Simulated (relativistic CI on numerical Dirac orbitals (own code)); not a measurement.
## Inner-shell lines of In43+

These numbers are calculated, not measured: Dirac-Coulomb-Breit CI, separate exchange-only KLI orbitals for each configuration, model QED, unscaled Slater integrals (own radial code, finite nucleus).

CI space: 1s²2s²2p², 1s2s²2p³, 1s2s²2p²3p, 1s2s2p³3p, 1s²2s2p³, 1s2s2p⁴. Levels of other configurations are missing.

The table holds the strongest lines. The upper levels have an inner-shell vacancy. Auger decay, open to those above the ionisation limit, is not computed, and radiative decays to configurations outside the model are missing too. Absolute energies can be off by a few tenths of a per cent, so close lines can change order. LS names give the leading component, which can be well under half, for lower levels too. Brackets number the levels in order of energy.

```tsv
E (eV)	Upper	Lower	A (s⁻¹)	gA (s⁻¹)
24336.4	1s2s2p⁴ ⁵P3 [24]	1s²2s2p³ ³D°2 [8]	1.43e+15	1.00e+16
24337.0	1s2s2p⁴ ³D3 [33]	1s²2s2p³ ³P°2 [14]	1.85e+15	1.30e+16
24353.4	1s2s²2p³ ³D°3 [19]	1s²2s²2p² ³P2 [6]	2.03e+15	1.42e+16
24538.0	1s2s2p⁴ ⁵P3 [24]	1s²2s2p³ ³P°2 [4]	1.56e+15	1.09e+16
24583.6	1s2s2p⁴ ³D1 [27]	1s²2s2p³ ³D°1 [5]	6.22e+15	1.87e+16
24584.5	1s2s2p⁴ ³D3 [33]	1s²2s2p³ ³D°3 [9]	3.33e+15	2.33e+16
24589.2	1s2s2p⁴ ⁵P2 [32]	1s²2s2p³ ³D°2 [8]	3.39e+15	1.70e+16
24594.3	1s2s2p⁴ ³P2 [25]	1s²2s2p³ ³P°2 [4]	4.82e+15	2.41e+16
24594.5	1s2s2p⁴ ¹P1 [37]	1s²2s2p³ ¹D°2 [12]	5.57e+15	1.67e+16
24598.5	1s2s²2p³ ³D°1 [17]	1s²2s²2p² ³P0 [1]	4.22e+15	1.27e+16
24610.9	1s2s²2p³ ³S°1 [20]	1s²2s²2p² ³P1 [2]	5.38e+15	1.61e+16
24612.8	1s2s2p⁴ ³S1 [26]	1s²2s2p³ ³P°2 [4]	3.02e+15	9.06e+15
24613.7	1s2s²2p³ ³P°2 [30]	1s²2s²2p² ³P2 [6]	3.66e+15	1.83e+16
24615.5	1s2s²2p³ ¹D°2 [21]	1s²2s²2p² ¹D2 [3]	5.54e+15	2.77e+16
24621.8	1s2s2p⁴ ¹D2 [39]	1s²2s2p³ ¹D°2 [12]	2.32e+15	1.16e+16
24622.1	1s2s2p⁴ ³S1 [40]	1s²2s2p³ ³P°2 [14]	5.50e+15	1.65e+16
24624.2	1s2s²2p³ ³P°1 [22]	1s²2s²2p² ¹D2 [3]	2.93e+15	8.78e+15
24626.9	1s2s2p⁴ ³D2 [35]	1s²2s2p³ ³D°3 [9]	4.15e+15	2.07e+16
24632.1	1s2s2p⁴ ³P1 [34]	1s²2s2p³ ³D°2 [8]	4.36e+15	1.31e+16
24641.2	1s2s²2p³ ¹P°1 [31]	1s²2s²2p² ³P2 [6]	5.41e+15	1.62e+16
```

The calculation behind this took 0.55 s of wall time on one thread (processor not recorded).
